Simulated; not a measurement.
Born–Oppenheimer molecular dynamics of CH4Cl2Sn (8 atoms, charge 0, multiplicity 1). It starts at the highest image of a converged band. Of that band: Neighbouring images differ by up to 1.5 eV, so the band resolves the path poorly. A vibrational analysis at the climbing image gives one clearly imaginary mode, 981i cm⁻¹: a first-order saddle point.

Theory: RKS PBE0/def2-SVP.

```json
{"ensemble": "NVE (velocity Verlet)", "time step": "0.5 fs", "steps asked": "200", "starting velocities drawn for": "300 K", "seed": "5747"}
```

First frame:

```xyz
8
Properties=species:S:1:pos:R:3
Sn -0.414 0.050 0.425
H 0.839 0.263 1.687
Cl 2.185 -0.374 0.743
Cl -0.557 1.760 -1.211
C -1.012 -1.702 -0.672
H -0.788 -2.599 -0.080
H -2.088 -1.645 -0.888
H -0.444 -1.711 -1.613
```

How far do the bonds stretch over the last three quarters of this one trajectory? (Pairs bonded in most of those frames.)


```csv
bond,mean (Å),spread (Å),shortest,longest
Sn1–H2,1.778,0.075,1.64,1.91
Sn1–Cl3,2.381,0.172,2.14,2.66
Sn1–Cl4,2.356,0.005,2.35,2.36
Sn1–C5,2.140,0.029,2.09,2.18
C5–H6,1.105,0.020,1.07,1.14
C5–H7,1.104,0.014,1.07,1.13
C5–H8,1.101,0.009,1.08,1.12
```

Mean temperature of the second half: 1493 K. The conserved energy stayed within 0.092 meV per atom of its start (net change 0.00013 meV per atom), so the integration is sound. The kinetic energy rose, since the run started high on the potential surface and went downhill. A run of 0.1 ps of so small a system gives no equilibrium averages. The orbitals stay closed-shell, which can raise the energy where a bond breaks towards radicals; this wasn't checked here.

Time of the run: 9.1 min on 2 threads of Arm Neoverse V1, on a shared host, peak memory 0.22 GiB.
